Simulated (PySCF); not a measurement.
The dipole of `CN(C)c1cnccc1` from its density and from atomic charges.

Coordinates (GFN2-xTB, Å) and charges (e) from the PBE0/pcSseg-1 density (PySCF):

```
atom       x       y       z  Mulliken      IAO  Hirshfeld  ESP-fitted
  C1  -1.842  -1.124   0.524   -0.0583  -0.3048    -0.0607     -0.2644
  N2  -1.175   0.067   0.061   -0.7547  -0.1698    -0.0508     -0.0599
  C3  -1.944   1.038  -0.680   -0.0634  -0.3058    -0.0604     -0.1982
  C4   0.195   0.113   0.019   +0.1967  +0.0768    +0.0433     -0.1748
  C5   0.997  -0.924   0.519   -0.0971  -0.1902    -0.0670     +0.1402
  C6   2.373  -0.801   0.487   -0.1534  -0.1714    -0.0579     -0.6077
  C7   2.934   0.349  -0.045   +0.1247  -0.0539    -0.0140     +0.4679
  N8   2.196   1.334  -0.530   -0.4149  -0.2662    -0.1667     -0.6891
  C9   0.886   1.222  -0.504   +0.1401  -0.0719    -0.0161     +0.3946
 H10  -2.914  -0.943   0.566   +0.1215  +0.1513    +0.0529     +0.1323
 H11  -1.661  -1.986  -0.130   +0.1114  +0.1298    +0.0379     +0.0997
 H12  -1.506  -1.374   1.533   +0.1248  +0.1456    +0.0451     +0.0978
 H13  -3.001   0.797  -0.602   +0.1175  +0.1505    +0.0529     +0.1174
 H14  -1.794   2.041  -0.271   +0.1269  +0.1450    +0.0448     +0.0756
 H15  -1.671   1.051  -1.742   +0.1163  +0.1355    +0.0403     +0.0851
 H16   0.558  -1.820   0.927   +0.0941  +0.1484    +0.0441     +0.0994
 H17   2.999  -1.593   0.869   +0.0863  +0.1560    +0.0520     +0.2221
 H18   4.005   0.494  -0.088   +0.0931  +0.1493    +0.0428     +0.0231
 H19   0.357   2.068  -0.919   +0.0886  +0.1457    +0.0376     +0.0387
```

Q: Form Σ q r in debye for every column and set it beside the full dipole.

A: The full density gives (-3.28, -1.98, 0.64) D, 3.89 D in size; dipole vectors point from the negative to the positive end.

```csv
scheme,μx,μy,μz,size (D),share of the full size (%),angle to the full dipole (°)
Mulliken,-2.46,-1.28,0.00,2.78,71,10
IAO,-3.10,-1.50,0.43,3.47,89,6
Hirshfeld,-2.66,-0.99,0.33,2.86,74,11
ESP-fitted,-3.29,-1.98,0.63,3.89,100,0
```

Q: Which set comes closest?

A: Length of the difference vector: ESP-fitted 0.01 D, IAO 0.55 D, Hirshfeld 1.21 D, Mulliken 1.25 D. Closest: ESP-fitted. 

Q: What is left for the Hirshfeld atoms' own dipoles?

A: The Hirshfeld atoms' densities add up to the full density, so μ = Σ q r + Σ (atomic dipoles). The atomic dipoles sum to (-3.28, -1.98, 0.64) − (-2.66, -0.99, 0.33) = (-0.62, -0.99, 0.31) D, 1.21 D in size.

Q: With the origin at the mean of the coordinates, (-0.001, 0.000, 0.000) Å, which are the largest single terms, by size, of the ESP-fitted dipole along the direction of the full one?

A: N8 +8.68, C7 -5.99, C6 +4.43, C1 -2.81, C9 -2.76 D; all 19 atoms together +3.89 D. The single terms depend on the origin, their sum doesn't.

Q: Give the size of the full dipole in other units.

A: 3.89 D = 1.530 au = 0.810 e·Å = 12.97 × 10⁻³⁰ C·m.

Geometry: GFN2-xTB; no solvent, vibrations or thermal averaging.

Conformer computed: `[CH3:1][N:2]([CH3:3])[c:4]1[cH:5][cH:6][cH:7][n:8][cH:9]1`: C1–N2–C4–C5 -5°.

Timing: the PBE0/pcSseg-1 NMR shielding run behind this (19 atoms in its input) took 28 s (wall time) on one thread (processor not recorded).
